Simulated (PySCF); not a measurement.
## Spinor energies of Pa⁶⁰⁺ (protactinium, charge +60)

Start: [Ar] 3d10 4s2 4p1; 4p3/2 filled at m_j = +3/2. Calculated with PySCF 2.14 in an uncontracted even-tempered set (16 s from 11 bohr⁻², ratio 2.8; 13 p from 14 bohr⁻², ratio 2.8; 8 d from 24 bohr⁻², ratio 2.8; 4 f from 56 bohr⁻², ratio 3): generalised Hartree-Fock with the X2C-1e Hamiltonian and a Gaussian nucleus; one run each with spin-orbit coupling (SO) screened by Boettger's factors, then bare. This is a chosen level, not necessarily the ground level.

| spinor shell | electrons | ε, screened SO (eV) | ε, bare SO (eV) | weight of nominal j (bare SO) | rms radius, bare SO (bohr) |
| --- | --- | --- | --- | --- | --- |
| 1s1/2 | 2 | -116896.9 | -116893.1 | 1.000 | 0.0155 |
| 2s1/2 | 2 | -24846.5 | -24845.3 | 1.000 | 0.0628 |
| 2p1/2 | 2 | -24069.7 | -24149.5 | 1.000 | 0.0524 |
| 2p3/2 | 4 | -20428.4 | -20408.1 | 1.000 | 0.0621 |
| 3s1/2 | 2 | -8818.4 | -8818.1 | 1.000 | 0.159 |
| 3p1/2 | 2 | -8477.6 | -8496.4 | 1.000 | 0.150 |
| 3p3/2 | 4 | -7594.9 | -7590.0 | 1.000 | 0.167 |
| 3d3/2 | 4 | -7082.1 | -7096.3 | 1.000 | 0.144 |
| 3d5/2 | 6 | -6900.0 | -6891.4 | 1.000 | 0.149 |
| 4s1/2 | 2 | -4275.7 | -4275.6 | 1.000 | 0.326 |
| 4p3/2 | 1 | -3855.8 | -3854.1 | 1.000 | 0.330 |

```csv
quantity,screened SO,bare SO
E (hartree),-24228.59474,-24232.60399
M_J,3/2,3/2
⟨J²⟩,3.750,3.750
⟨L²⟩,2.151,2.161
⟨S²⟩,0.901,0.911
```

Each row is a mean over spinors that exchange with the open shell spreads, by up to 17.460 eV (4s1/2).

Breit and QED terms are absent; they matter most for the inner s and p1/2 levels.

Densities and radii are taken from the X2C orbitals without a picture-change correction, which distorts them close to the nucleus.
